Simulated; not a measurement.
The numbers below are computed, except where a source is named.
Effect of the nuclear size on the fermium ion Fm3+, [Rn] 5f11. Level of theory: Dirac Kohn-Sham, exchange-only LDA, spin-unpolarised, spherical densities, finite nucleus; open shells fill j = l - 1/2 first; Fermi nuclear charge, rms radius 5.89 fm (a radial shooting solver on a logarithmic mesh with Libxc functionals). The rms radius is varied about that value; shifts are against it.

rms radius (fm),total energy shift (eV),density at nucleus (e/bohr^3),1s1/2 shift (meV),2s1/2 shift (meV),5p1/2 shift (meV),6s1/2 shift (meV),6p1/2 shift (meV),5f7/2 shift (meV),7s1/2 (empty) shift (meV)
4.7199,-293,1.412e+07,-110000,-20300,-35.7,-75.4,-5.58,5.71,-12.4
5.432,-116,1.281e+07,-43800,-8070,-14.2,-29.9,-2.22,2.27,-4.93
5.8852,0,1.212e+07,0.000,0.000,0.000,0.000,0.000,0.000,0.000
6.3501,122,1.15e+07,46000,8470,15.0,31.4,2.35,-2.38,5.18
7.0799,320,1.066e+07,120000,22200,39.4,82.2,6.16,-6.24,13.5

Slopes of the eigenvalues against <r^2> in GHz/fm^2, as finite differences over the two radii next to the reference (eigenvalue slopes, not the field-shift constants of lines): 1s1/2 2010000, 2s1/2 370000, 5p1/2 654, 6s1/2 1370, 6p1/2 102, 5f7/2 -104, 7s1/2 (empty) 226.

Cost: 5 timed runs behind this took 0.22 s of wall time each, on one thread (processor not recorded).
